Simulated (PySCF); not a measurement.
# Building multiplets from coupling constants

Mapped SMILES: `[O:1]=[N+:2]([O-:3])[c:4]1[cH:5][cH:6][cH:7][cH:8][cH:9]1`; H(Xn) means a hydrogen on atom n.

Computational details: PBE0-D3(BJ)/def2-SVP structure, J: B3LYP/pcJ-1 (without the spin–dipole term), KT3/pcSseg-1 with gauge-including orbitals, in PySCF (fast rotation and ring inversion assumed for equivalent nuclei, a single conformation, no solvent, no relativistic terms).

Referencing at the same level of theory: ¹³C and ¹H against TMS.

Spectrometer: 600 MHz for ¹H. First-order analysis; couplings under 1 Hz (under 4 Hz in carbon signals) are ignored, and nearly equal couplings are merged; the smaller ones broaden or split the lines further.

(1) What pattern does C7 show in the proton-coupled ¹³C spectrum?

(2) What pattern does H(C7) show (¹H)?

Results:

(1) A doublet of triplets at δ 127.3: 169.0 Hz to H(C7) (1 × ¹H, 1 bond away), 8.4 Hz to H(C5)/H(C9) (2 × ¹H, 3 bonds away). Lines in Hz from the centre (relative intensity): +92.9 (1), +84.5 (2), +76.1 (1), -76.1 (1), -84.5 (2), -92.9 (1). The outer lines are 185.8 Hz apart, the sum of the couplings kept, or 1.232 ppm at this field.

(2) A triplet at δ 7.41: 8.3 Hz to H(C6)/H(C8) (2 × ¹H, 3 bonds away). Lines in Hz from the centre (relative intensity): +8.3 (1), +0.0 (2), -8.3 (1). The outer lines are 16.6 Hz apart, the sum of the couplings kept, or 0.028 ppm at this field.

Unscaled 3J(H,H) at this level run about 10 % above measured values.

Wall-clock times with 14 atoms in the input: KT3/pcSseg-1 NMR shielding, 34 s; B3LYP/pcJ-1 indirect spin-spin coupling, 53 s. They ran on one thread of Arm Neoverse V1. This isn't a like-for-like benchmark. The hosts were shared with other jobs, which can slow a run.
